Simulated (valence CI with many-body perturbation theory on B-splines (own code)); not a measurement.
**Fl⁹⁹⁺: key properties**

Computed by relativistic CI+MBPT: five valence electrons over a frozen Dirac-Fock core [Ne], radial functions for each j: 9 s, 9 p, 8 d, 6 f, 3 g, 1 h, with the one-electron correlation potential Σ1 (screened to all orders), the two-electron term Σ2, the three-electron term Σ3, Breit, model QED; selected single and double excitations, second order for the rest (own B-spline code, finite nucleus).

No measured spectrum was set against this ion. As an estimate, large intervals hold to a few tenths of a per cent, small ones and those within an open d or f shell to about a per cent. Among the levels kept, up to 630 cm⁻¹ of a level comes from second order outside the variational space, and about a tenth of that is noise between levels of different J, which matters for small intervals. The start configuration was taken from a lighter ion of the sequence.

Levels are named by their leading jj configuration (3d3/2^4 stands for four electrons in 3d with j = 3/2), which in mixed levels can hold well under half, so a name can repeat and another be missing.

Rates and lifetimes use the calculated energies. Strong lines usually hold to 10 to 20 %, long lifetimes can be off by a factor of two.

(1) What is the ground level?

(2) What is the ionisation energy?

(3) Name the longest-lived excited levels whose lifetime is computed, and their main decay.

(4) How well does LS coupling describe the low levels?

(5) Among levels below 39466 × 10³ cm⁻¹, which E1 lines absorb most strongly from the ground level?

(6) What are the static dipole polarisabilities of the lowest levels?

(7) Where does the other parity begin?

Results:

(1) (3s^2 3p1/2^2 3p3/2) J=3/2, composition 50 % 3s2 3p3 2P° + 28 % 3s2 3p3 2D° + 23 % 3s2 3p3 4S°, g = 1.302.

(2) 16796 eV.

(3) (3s^2 3p1/2 3p3/2 3d5/2) J=9/2 at 34584 × 10³ cm⁻¹ lives 36.0 ps, mostly by E2 to (3s^2 3p1/2^2 3d5/2) J=5/2; (3s^2 3p1/2^2 3d3/2) J=3/2 at 3271.9 × 10³ cm⁻¹ lives 28.7 ps, mostly by E1 to (3s^2 3p1/2^2 3p3/2) J=3/2; (3s^2 3p1/2 3p3/2 3d3/2) J=7/2 at 29810 × 10³ cm⁻¹ lives 26.3 ps, mostly by E2 to (3s^2 3p1/2^2 3d3/2) J=3/2.

(4) Among the lowest 20 levels the leading LS term, summed over configurations, holds 49 % on average. For single configurations the figures are 47 % in LS and 90 % in jj coupling. Terms mix most in the J = 3/2 level at 29759 × 10³ cm⁻¹, where the leading one holds 28 %.

(5) to (3s^2 3p1/2 3p3/2 3d3/2) J=3/2 at 0.3269 nm, f = 0.829; to (3s^2 3p1/2 3p3/2 3d3/2) J=5/2 at 0.3298 nm, f = 0.571; to (3s^2 3p1/2 3p3/2 3d3/2) J=1/2 at 0.3275 nm, f = 0.278.

(6) (3s^2 3p1/2^2 3p3/2) J=3/2 0.000231 (tensor 1.1e-05) bohr³, of which the core gives 5.73e-06.

(7) At (3s^2 3p1/2^2 3d3/2) J=3/2, 3271.9 × 10³ cm⁻¹.

The calculation behind this took 2.7 min of wall time on one thread of Arm Neoverse V1. The host was shared with other jobs, which can slow a run.
